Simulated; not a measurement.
Nudged elastic band run: Cl2H2OSn

Input file:

```yaml
crystal:
  periodic: [false, false, false]
  atoms:
    - { symbol: Sn, position_ang: [0.070905, -0.058974, 0.398012] }
    - { symbol: H, position_ang: [0.039093, -0.08814, 2.08789] }
    - { symbol: Cl, position_ang: [2.233761, 0.174822, -0.446044] }
    - { symbol: O, position_ang: [-1.007606, 1.450866, -0.218696] }
    - { symbol: H, position_ang: [-1.059737, 1.537756, -1.179813] }
    - { symbol: Cl, position_ang: [-0.784218, -2.014932, -0.54445] }
basis:
  gaussian: { orbitals: def2-SVP }
hamiltonian:
  xc: cam_b3lyp
  dispersion: d4
neb:
  order_check: false
  images: 2
  f_tol: 0.05
  max_iterations: 60
  climbing: false
  final_atoms:
    - { symbol: Sn, position_ang: [0.12380895, -1.04427873, 0.97753081] }
    - { symbol: H, position_ang: [0.09516025, 1.51900603, 0.1405281] }
    - { symbol: Cl, position_ang: [2.12954187, 0.07769598, 0.15522821] }
    - { symbol: O, position_ang: [-0.74133948, 1.09828793, 0.41704822] }
    - { symbol: H, position_ang: [-1.18693452, 0.8555353, -0.41711264] }
    - { symbol: Cl, position_ang: [-0.92803907, -1.50484852, -1.1763237] }
  initial_path:
    images:
      - { positions_ang: [[0.070905, -0.058974, 0.398012], [0.039093, -0.08814, 2.08789], [2.233761, 0.174822, -0.446044], [-1.007606, 1.450866, -0.218696], [-1.059737, 1.537756, -1.179813], [-0.784218, -2.014932, -0.54445]] }
      - { positions_ang: [[0.02268701, -0.02028333, 0.13435566], [0.63358584, -0.01474631, 1.83172001], [2.41851312, 0.05270783, 0.32464699], [-0.94613049, 1.54628785, -0.52200557], [-1.60404483, 1.42392671, -0.9844891], [-1.03241264, -1.98649475, -0.68732899]] }
      - { positions_ang: [[0.04032165, -0.34871825, 0.3275286], [0.65227493, 0.52096903, 1.18259938], [2.38377341, 0.0203325, 0.52507106], [-0.85737499, 1.42876183, -0.31009083], [-1.64644401, 1.19651981, -0.73025565], [-1.080353, -1.81646693, -0.89795356]] }
      - { positions_ang: [[0.12380895, -1.04427873, 0.97753081], [0.09516025, 1.51900603, 0.1405281], [2.12954187, 0.07769598, 0.15522821], [-0.74133948, 1.09828793, 0.41704822], [-1.18693452, 0.8555353, -0.41711264], [-0.92803907, -1.50484852, -1.1763237]] }
```

Run as:

```bash
$ dft run input.yaml --threads 2 --pin off --max-ram 3072MiB --backend cpu --events-out ev --progress --plain --runs-dir out
```

Output, in part (warnings, iteration lines, the closing report on the highest movable image, with atoms numbered from 0):

```
NEB end point (image 0): max|allowed force component| = 1.485e-3 eV/Å (the criterion of neb.relax_end_points is 1.000e-2)
NEB end point (image 3): max|allowed force component| = 3.289e-3 eV/Å (the criterion of neb.relax_end_points is 1.000e-2)
NEB iter   1: max|band force component| = 1.125e1 eV/Å  barrier→ = 4.6025 eV  barrier← = 5.8290 eV  Δτ_max = 0.2000 Å  (107 SCF iters)
NEB iter   2: max|band force component| = 4.700e0 eV/Å  barrier→ = 3.5313 eV  barrier← = 4.7578 eV  Δτ_max = 0.1963 Å  (72 SCF iters)
NEB iter   3: max|band force component| = 2.690e0 eV/Å  barrier→ = 3.5789 eV  barrier← = 4.8054 eV  Δτ_max = 0.1935 Å  (68 SCF iters)
NEB iter   4: max|band force component| = 1.333e0 eV/Å  barrier→ = 3.4931 eV  barrier← = 4.7196 eV  Δτ_max = 0.1890 Å  (64 SCF iters)
NEB iter   5: max|band force component| = 1.718e0 eV/Å  barrier→ = 3.0661 eV  barrier← = 4.2926 eV  Δτ_max = 0.1009 Å  (70 SCF iters)
NEB iter   6: max|band force component| = 2.017e0 eV/Å  barrier→ = 2.5593 eV  barrier← = 3.7858 eV  Δτ_max = 0.1993 Å  (64 SCF iters)
NEB iter   7: max|band force component| = 2.046e0 eV/Å  barrier→ = 1.3821 eV  barrier← = 2.6086 eV  Δτ_max = 0.1974 Å  (68 SCF iters)
NEB iter   8: max|band force component| = 1.989e0 eV/Å  barrier→ = 1.3634 eV  barrier← = 2.5899 eV  Δτ_max = 0.0992 Å  (61 SCF iters)
NEB iter   9: max|band force component| = 1.098e0 eV/Å  barrier→ = 1.3344 eV  barrier← = 2.5609 eV  Δτ_max = 0.0986 Å  (59 SCF iters)
NEB iter  10: max|band force component| = 6.691e-1 eV/Å  barrier→ = 1.1969 eV  barrier← = 2.4234 eV  Δτ_max = 0.0992 Å  (59 SCF iters)
NEB iter  11: max|band force component| = 3.329e-1 eV/Å  barrier→ = 1.1422 eV  barrier← = 2.3687 eV  Δτ_max = 0.2000 Å  (60 SCF iters)
NEB iter  12: max|band force component| = 5.847e-1 eV/Å  barrier→ = 1.1596 eV  barrier← = 2.3861 eV  Δτ_max = 0.0471 Å  (59 SCF iters)
NEB iter  13: max|band force component| = 2.817e-1 eV/Å  barrier→ = 1.1766 eV  barrier← = 2.4031 eV  Δτ_max = 0.0399 Å  (58 SCF iters)
NEB iter  14: max|band force component| = 1.950e-1 eV/Å  barrier→ = 1.1921 eV  barrier← = 2.4186 eV  Δτ_max = 0.0342 Å  (58 SCF iters)
NEB iter  15: max|band force component| = 1.481e-1 eV/Å  barrier→ = 1.1998 eV  barrier← = 2.4262 eV  Δτ_max = 0.0300 Å  (58 SCF iters)
NEB iter  16: max|band force component| = 5.481e-2 eV/Å  barrier→ = 1.2141 eV  barrier← = 2.4406 eV  Δτ_max = 0.0118 Å  (59 SCF iters)
NEB iter  17: max|band force component| = 2.352e-2 eV/Å  barrier→ = 1.2134 eV  barrier← = 2.4399 eV  Δτ_max = 0.0000 Å  (109 SCF iters)
Total energy: -32947.71118063 eV, -1210.8060531275 hartree
Atom 0 at     0.139640    -0.002378     0.356023 Å, force     0.462045     0.360404    -0.102932 eV/Å
Atom 1 at     0.572558     0.805875     1.797957 Å, force    -0.644559    -0.392387     0.403293 eV/Å
Atom 2 at     2.414799    -0.656441     0.230598 Å, force     0.055861    -0.011081    -0.537318 eV/Å
Atom 3 at    -1.175831     1.356265    -0.177362 Å, force     0.071799     0.132857    -0.140563 eV/Å
Atom 4 at    -1.741788     1.050125    -0.899654 Å, force     0.068039     0.073193    -0.143429 eV/Å
Atom 5 at    -0.717180    -1.552047    -1.210663 Å, force    -0.013185    -0.162985     0.520949 eV/Å
Dipole moment:    -0.315733     0.025735     0.177315 e Å
```

The forces met the threshold. Neighbouring images differ by up to 1.4 eV, so the band resolves the path poorly. No image climbed, so the highest image needn't sit at the top of the path. A band with more images between the same ends climbed to 1.93 eV, so this one has probably stepped over the top. So few images can step over the top or miss a turn of the path. The orbitals stay closed-shell, which can raise the energy where a bond breaks towards radicals; this wasn't checked here.

Final band (atoms are numbered from 1 in the order of the input):

| image | path coordinate (Å) | energy (kcal/mol) | Sn1–H2 (Å) | H2–O4 (Å) |
| --- | --- | --- | --- | --- |
| 0 | 0.00 | 0.0 | 1.69 | 2.96 |
| 1 | 1.95 | 28.0 | 1.71 | 2.69 |
| 2 | 3.90 | 4.9 | 2.89 | 2.87 |
| 3 | 5.85 | -28.3 | 2.70 | 0.98 |

The run took 110 s on 2 threads of Intel(R) Xeon(R) Platinum 8259CL CPU @ 2.50GHz (Skylake/Cascade Lake), with other jobs on the host, peak memory 0.26 GiB.
